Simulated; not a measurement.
Problem. Charge is removed step by step from the 5p down level of Ce2+, starting from [Kr] 4d10 4f2 5s2 5p(up 3, down 3). All-electron calculation, scalar-relativistic Kohn-Sham, r2SCAN, spin-polarised, spherical densities, finite nucleus; open shells are filled with parallel spins first (spin-orbit coupling, left out, can overturn this in heavy ions); meta-GGA in the generalised Kohn-Sham scheme; Fermi nuclear charge, rms radius 4.8771 fm. Program: a radial shooting solver on a logarithmic mesh with Libxc functionals. At the starting occupation the eigenvalue is -33.260 eV. Estimate the energy to remove one whole electron from this level, the eigenvalue at the end, and how far E(n) bends from a straight line.

Solution. Delta-SCF 38.618 eV; final eigenvalue -44.092 eV; the deviation from the straight line is -1.355 eV at 0.5 electron removed, the largest on the grid computed. Slater's transition state (half an electron removed) gives 38.616 eV. Integrating minus the eigenvalue over the occupation (Janak's theorem) gives 38.636 eV. In this scalar-relativistic scheme the density is built from large components alone, so the theorem holds only approximately. The mean slope of the eigenvalue, de/dn, is 10.8 eV per electron.

Timing: 5 timed runs behind this took 0.2 to 0.27 s of wall time each (median 0.24 s), on one thread (processor not recorded).
